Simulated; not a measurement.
The numbers below are computed, except where a source is named.
Species: the protactinium ion Pa3+. Configuration: [Rn] 5f2.

Level of theory: Dirac Kohn-Sham, BP86, spin-unpolarised, spherical densities, finite nucleus; open shells are shared between the two j in proportion to 2j + 1; Fermi nuclear charge, rms radius 5.6995 fm (a radial shooting solver on a logarithmic mesh with Libxc functionals).

Energy parts (eV):
part                       energy
total                  -742539.29
kinetic                 902933.36
electron-nucleus      -1908335.11
Hartree                 275681.10
exchange-correlation    -12818.64

Orbitals (lengths in bohr, moments of r in powers of bohr; r(90%) holds 90 % of the orbital's charge):
| orbital | occ. | eigenvalue (eV) | <1/r> | <r^4> | r(90%) | <r> |
|---|---|---|---|---|---|---|
| 1s1/2 | 2 | -112663.0 | 120.1 | 2.080e-07 | 0.0257 | 0.01388 |
| 2s1/2 | 2 | -20973.20 | 30.30 | 0.00002838 | 0.0909 | 0.05750 |
| 2p1/2 | 2 | -20237.92 | 30.29 | 0.00001625 | 0.0788 | 0.04660 |
| 2p3/2 | 4 | -16611.76 | 22.50 | 0.00003016 | 0.0922 | 0.05669 |
| 3s1/2 | 2 | -5290.473 | 11.04 | 0.001010 | 0.221 | 0.1496 |
| 3p1/2 | 2 | -4951.599 | 10.96 | 0.0008569 | 0.213 | 0.1406 |
| 3p3/2 | 4 | -4118.662 | 8.903 | 0.001345 | 0.238 | 0.1588 |
| 3d3/2 | 4 | -3572.039 | 8.806 | 0.0008545 | 0.213 | 0.1370 |
| 3d5/2 | 6 | -3402.032 | 8.386 | 0.0009729 | 0.220 | 0.1424 |
| 4s1/2 | 2 | -1354.152 | 4.731 | 0.02065 | 0.467 | 0.3258 |
| 4p1/2 | 2 | -1201.103 | 4.623 | 0.02107 | 0.470 | 0.3242 |
| 4p3/2 | 4 | -985.2185 | 3.917 | 0.03182 | 0.521 | 0.3605 |
| 4d3/2 | 4 | -738.7358 | 3.735 | 0.03370 | 0.531 | 0.3579 |
| 4d5/2 | 6 | -698.9033 | 3.588 | 0.03781 | 0.546 | 0.3688 |
| 4f5/2 | 6 | -375.3850 | 3.315 | 0.04147 | 0.559 | 0.3596 |
| 4f7/2 | 8 | -365.1173 | 3.260 | 0.04388 | 0.567 | 0.3651 |
| 5s1/2 | 2 | -315.1873 | 2.088 | 0.3820 | 0.965 | 0.6829 |
| 5p1/2 | 2 | -256.2264 | 1.977 | 0.4626 | 1.01 | 0.7116 |
| 5p3/2 | 4 | -205.9810 | 1.717 | 0.7059 | 1.13 | 0.7908 |
| 5d3/2 | 4 | -119.3532 | 1.491 | 1.237 | 1.30 | 0.8914 |
| 5d5/2 | 6 | -111.9442 | 1.437 | 1.405 | 1.34 | 0.9199 |
| 6s1/2 | 2 | -67.6062 | 0.8818 | 9.110 | 2.14 | 1.506 |
| 6p1/2 | 2 | -50.5942 | 0.7836 | 14.35 | 2.40 | 1.675 |
| 6p3/2 | 4 | -42.1486 | 0.6823 | 22.87 | 2.69 | 1.885 |
| 5f5/2 | 0.857143 | -24.6043 | 0.8992 | 13.78 | 2.36 | 1.472 |
| 5f7/2 | 1.14286 | -23.8507 | 0.8780 | 15.18 | 2.42 | 1.507 |
| 6d3/2 | 0 | -22.3371 | 0.4985 | 80.05 | 3.70 | 2.535 |
| 6d5/2 | 0 | -21.5463 | 0.4823 | 90.27 | 3.81 | 2.614 |
| 7s1/2 | 0 | -21.1486 | 0.3865 | 211.0 | 4.69 | 3.323 |
| 7p1/2 | 0 | -16.6720 | 0.3340 | 380.7 | 5.45 | 3.840 |
| 7p3/2 | 0 | -14.9856 | 0.2998 | 561.7 | 6.00 | 4.246 |

The highest occupied level is 5f7/2 at -23.851 eV. The density falls to 0.001 e/bohr^3 at r = 3.64 bohr. For comparison, the ionisation energy in NIST's Atomic Spectra Database is 30.9 eV (semi-empirical). In exact Kohn-Sham theory the highest level is minus the ionisation energy, but local and semilocal functionals leave it too shallow, through self-interaction and a potential that decays too fast; potentials with the right tail come closer. Summed over all electrons, <r^2> = 52.24 bohr^2, which gives a Langevin (diamagnetic) susceptibility term of -41.4 x 10^-6 cm^3/mol. The electron density at the nucleus is 5.725e+06 e/bohr^3.

Beside tabulated values, note that spin-unpolarised runs miss the spin-polarisation part of the exchange energy of open shells.

Time and hardware: the run behind this took 0.4 s of wall time on one thread (processor not recorded).
